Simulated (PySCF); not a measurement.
Atoms are numbered as in `[F:1][SiH2:2][Ge:3]([F:4])([F:5])[F:6]`. Each H is labelled by its parent atom.

Geometry: PBE0-D3(BJ)/def2-SVP; GIAO absolute shieldings from PySCF 2.14.0 with density-fitted response routines, gas phase, non-relativistic, averaged over equivalent atoms.

At PBE0/6-31G* (110 basis functions, 9.4 s wall time on 1 thread of an Arm Neoverse V1, shared host):
```csv
atoms,σ (ppm)
F4/F5/F6,308.4
F1,416.6
Si2,399.7
Ge3,1572.0
H(Si2),26.07
```

Q: Predict the values at PBE0/pcSseg-2 on the same geometry.

A: 
```tsv
atoms	σ at PBE0/pcSseg-2	change
F4/F5/F6	314.7	+6.3
F1	410.6	-6.0
Si2	354.9	-44.8
Ge3	1409.6	-162.4
H(Si2)	25.52	-0.55
```

The largest change is at Ge3 (germanium bonded to 3 F, Si). Cost: 278 basis functions, 33 s wall time on 1 thread of an Arm Neoverse V1, shared host.

Relativistic effects, spin–orbit coupling among them, are left out; they matter for Ge and for the light atoms bonded to it.
